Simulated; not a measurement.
Geometry (Å), basis def2-TZVPD:
```xyz
4

Cl     1.97291     0.33833    -0.18356
C      0.46845     0.60373     0.56218
Br    -1.05216    -0.29305    -0.05305
H      0.47552     0.88279     1.60422
```

Output of a run of the program:

```
Functional definition: BHLYP
integrals: 0.08 GiB planned
1104 factors; their error is unknown
mean field: 0.92 GiB planned
mean field evaluation 1: about -83618.8193 eV, gradient 1.2e1 eV
mean field evaluation 2: about -83618.9249 eV, gradient 1.3e1 eV
mean field evaluation 4: about -83619.7040 eV, gradient 6.9e-1 eV
mean field evaluation 8: about -83619.7122 eV, gradient 4.6e-2 eV
mean field evaluation 16: about -83620.4139 eV, gradient 3.7e-4 eV
mean field -83620.41388668 eV, -3072.9935303834 hartree, gradient 8.7e-5 eV, S^2 0.758575; 0 other end points of the search recorded, 0 dependent functions left out
the calculation of the forces begins
reference -83620.41405212 eV, -3072.9935364629 hartree; 30, 29 occupied and 119, 120 virtual orbitals, 1104 factors
Total energy: -83620.41405212 eV, -3072.9935364629 hartree
Atom 0 at     1.972909     0.338334    -0.183562 Å, force    -0.295116     0.031002     0.129771 eV/Å
Atom 1 at     0.468450     0.603725     0.562183 Å, force    -0.000164    -0.098928     0.055185 eV/Å
Atom 2 at    -1.052162    -0.293052    -0.053050 Å, force     0.285779     0.145595     0.091489 eV/Å
Atom 3 at     0.475519     0.882787     1.604224 Å, force     0.009501    -0.077668    -0.276445 eV/Å
Dipole moment:    -0.002200     0.051147     0.185900 e Å
```

Q: Write an input that produces this run.

A: One answer among several that fit: 
Input:
```yaml
crystal:
  periodic: [false, false, false]
  atoms:
    - {symbol: Cl, position_ang: [1.97290894, 0.33833421, -0.18356225]}
    - {symbol: C, position_ang: [0.46844991, 0.60372505, 0.56218292]}
    - {symbol: Br, position_ang: [-1.05216201, -0.29305198, -0.05305039]}
    - {symbol: H, position_ang: [0.47551913, 0.88278748, 1.60422410]}
basis:
  gaussian:
    orbitals: def2-TZVPD
hamiltonian:
  xc: {name: BHLYP}
magnetization: {spin_polarized: true, initial_magnetization: 1}
output: {forces: true}
```
